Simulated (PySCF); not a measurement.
**Ionisation energy along the 11-electron series**

Calculated with PySCF 2.14 and a two-component X2C-1e Hamiltonian (Gaussian nucleus, no Breit or QED terms), each ion in its own even-tempered basis scaled to its charge; GMP2 freezes 1s2 and drops the highest virtual spinors. Values in eV. NIST values: (m) measured, (s) semi-empirical, (t) theoretical.

| ion | configuration | GHF (spin-free) | GMP2 (spin-free) | GHF (screened spin-orbit) | GMP2 (screened spin-orbit) | NIST |
| --- | --- | --- | --- | --- | --- | --- |
| Bi⁷²⁺ | [Ne] 3s1 | 9437.0 | 9437.8 | 9435.6 | 9436.4 | 9430 ± 70 (t) |
| At⁷⁴⁺ | [Ne] 3s1 | 10006.0 | 10006.8 | 10004.4 | 10005.2 | 9990 ± 90 (t) |

Question: Fill in the row of Po⁷³⁺.

Answer: configuration: [Ne] 3s1; GHF (spin-free): 9718.7; GMP2 (spin-free): 9719.5; GHF (screened spin-orbit): 9717.2; GMP2 (screened spin-orbit): 9718.1; NIST: 9710 ± 90 (t).
